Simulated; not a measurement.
Values are calculated unless marked as measured or tabulated.
Species: Ce30+. Configuration: [Ar] 3d10.

Level of theory: Dirac Kohn-Sham, PBE, spin-unpolarised, spherical densities, finite nucleus; Fermi nuclear charge, rms radius 4.8771 fm (a radial shooting solver on a logarithmic mesh with Libxc functionals).

Energy parts (eV):
| part | energy |
|---|---|
| total | -228277.77 |
| kinetic | 245537.44 |
| electron-nucleus | -523585.34 |
| Hartree | 54493.34 |
| exchange-correlation | -4723.20 |

Orbitals (lengths in bohr, moments of r in powers of bohr):
[
 {"orbital": "1s1/2", "occ.": "2", "eigenvalue (eV)": "-41323.90", "<1/r>": "63.35", "<r^4>": "1.774e-06"},
 {"orbital": "2s1/2", "occ.": "2", "eigenvalue (eV)": "-7498.761", "<1/r>": "14.97", "<r^4>": "0.0002889"},
 {"orbital": "2p1/2", "occ.": "2", "eigenvalue (eV)": "-7146.176", "<1/r>": "14.95", "<r^4>": "0.0001813"},
 {"orbital": "2p3/2", "occ.": "4", "eigenvalue (eV)": "-6697.052", "<1/r>": "13.54", "<r^4>": "0.0002258"},
 {"orbital": "3s1/2", "occ.": "2", "eigenvalue (eV)": "-2379.538", "<1/r>": "5.502", "<r^4>": "0.01088"},
 {"orbital": "3p1/2", "occ.": "2", "eigenvalue (eV)": "-2231.155", "<1/r>": "5.421", "<r^4>": "0.009951"},
 {"orbital": "3p3/2", "occ.": "4", "eigenvalue (eV)": "-2138.971", "<1/r>": "5.072", "<r^4>": "0.01162"},
 {"orbital": "3d3/2", "occ.": "4", "eigenvalue (eV)": "-1883.687", "<1/r>": "4.945", "<r^4>": "0.008420"},
 {"orbital": "3d5/2", "occ.": "6", "eigenvalue (eV)": "-1863.426", "<1/r>": "4.857", "<r^4>": "0.008830"},
 {"orbital": "4s1/2", "occ.": "0", "eigenvalue (eV)": "-1127.605", "<1/r>": "2.645", "<r^4>": "0.1647"},
 {"orbital": "4p1/2", "occ.": "0", "eigenvalue (eV)": "-1067.563", "<1/r>": "2.586", "<r^4>": "0.1699"},
 {"orbital": "4p3/2", "occ.": "0", "eigenvalue (eV)": "-1038.518", "<1/r>": "2.475", "<r^4>": "0.1893"},
 {"orbital": "4d3/2", "occ.": "0", "eigenvalue (eV)": "-940.5107", "<1/r>": "2.370", "<r^4>": "0.1908"},
 {"orbital": "4d5/2", "occ.": "0", "eigenvalue (eV)": "-934.1913", "<1/r>": "2.343", "<r^4>": "0.1964"},
 {"orbital": "4f5/2", "occ.": "0", "eigenvalue (eV)": "-829.2503", "<1/r>": "2.135", "<r^4>": "0.1576"},
 {"orbital": "4f7/2", "occ.": "0", "eigenvalue (eV)": "-827.7439", "<1/r>": "2.127", "<r^4>": "0.1592"}
]

The highest occupied level is 3d5/2 at -1863.4 eV. The electron density at the nucleus is 3.812e+05 e/bohr^3. The density falls to 0.001 e/bohr^3 at r = 0.88 bohr.

The run behind this took 0.12 s (wall time) on one thread (processor not recorded).
